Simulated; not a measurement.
```yaml
crystal:
  periodic: [false, false, false]
  atoms:
    - {symbol: Sr, position_ang: [-3.612427, -0.076500, -0.300406]}
    - {symbol: Sr, position_ang: [-0.075059, 3.670527, 0.111299]}
    - {symbol: Sr, position_ang: [0.075837, -3.670345, -0.113373]}
    - {symbol: Sr, position_ang: [3.612133, 0.075409, 0.304078]}
    - {symbol: Te, position_ang: [2.976904, -2.896065, 0.349436]}
    - {symbol: Te, position_ang: [-3.008196, 2.885665, 0.008896]}
    - {symbol: Te, position_ang: [-2.862371, -3.013317, -0.519957]}
    - {symbol: Te, position_ang: [2.893190, 3.024615, 0.160037]}
basis:
  gaussian: {orbitals: def2-TZVPD}
total_charge: -1
magnetization: {spin_polarized: true, initial_magnetization: 1}
hamiltonian: {xc: pbe0, dispersion: d4}
scf: {omitted_lower_state_checks: [starts]}
output: {orbitals: {seedname: orbitals}}
```

```sh
$ dft run in.yaml --threads 4 --pin off --events-out ev --progress --plain --max-ram 4787MiB
```

(1) Does this run fit into the memory that it is given?

Results:

(1) No. It has 368 basis functions, and the program plans for 6 GiB where 5 GiB are given.

Run time: the PBE0-D4/def2-TZVPD single point behind this (8 atoms in its input) lasted 8.5 s of wall time on 4 threads of Arm Neoverse V1. The host was shared, so the time is rough. The program was a development build.
